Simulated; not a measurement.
Values are calculated unless marked as measured or tabulated.
Li+, configuration [He].

Level of theory: Dirac Kohn-Sham, BLYP, spin-unpolarised, spherical densities, finite nucleus; Fermi nuclear charge, rms radius 2.444 fm (a radial shooting solver on a logarithmic mesh with Libxc functionals).

Energy parts (hartree):
part                     energy
total                  -7.28025
kinetic                 7.24089
electron-nucleus      -16.11704
Hartree                 3.28160
exchange-correlation   -1.68570

Orbitals (lengths in bohr, moments of r in powers of bohr; r(90%) holds 90 % of the orbital's charge):
\begin{tabular}{lrrrrr}
orbital & occ. & eigenvalue (hartree) & <1/r> & r(90%) & <r^2> \\ \hline
1s1/2 & 2 & -2.23137 & 2.686 & 1.05 & 0.4602 \\
\end{tabular}

The highest occupied level is 1s1/2 at -60.719 eV. Summed over all electrons, <r^2> = 0.9205 bohr^2, which gives a Langevin (diamagnetic) susceptibility term of -0.729 x 10^-6 cm^3/mol.

The run behind this took 0.02 s of wall time on one thread (processor not recorded).
